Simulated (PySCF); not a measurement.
CH7F3GeSi2, SMILES FC(F)(F)[SiH2][SiH2][GeH3] (GFN2-xTB optimised geometry):

```
14

F      3.046    -0.138     0.000
C      1.706    -0.138     0.000
F      1.323    -0.872    -1.072
F      1.326    -0.873     1.082
Si     0.853     1.616     0.000
Si    -1.386     0.991     0.101
Ge    -1.611    -1.252     0.757
H      1.504     2.251     1.149
H      1.426     2.215    -1.207
H     -2.012     1.218    -1.210
H     -2.083     1.888     1.033
H     -1.189    -1.524     2.165
H     -3.046    -1.702     0.717
H     -0.900    -2.251    -0.091
```

Calculation: B3LYP/def2-TZVP run with PySCF.

Problem. What are the frontier orbital energies and the dipole moment?

Solution. HOMO-2 -9.26 eV, HOMO-1 -8.83 eV, HOMO -8.44 eV, LUMO -1.31 eV, LUMO+1 -0.74 eV; dipole moment 2.51 D.

On the same geometry PBE/def2-TZVP run with PySCF 2.14.0 gives HOMO-2 -8.11 eV, HOMO-1 -7.69 eV, HOMO -7.52 eV, LUMO -1.89 eV, LUMO+1 -1.39 eV; dipole moment 2.17 D.

Meta-Löwdin charges at B3LYP/def2-TZVP: F1 -0.27, C2 0.58, F3 -0.29, F4 -0.29, Si5 0.37, Si6 0.17, Ge7 0.15, H8 -0.07, H9 -0.07, H10 -0.07, H11 -0.07, H12 -0.05, H13 -0.06, H14 -0.04.
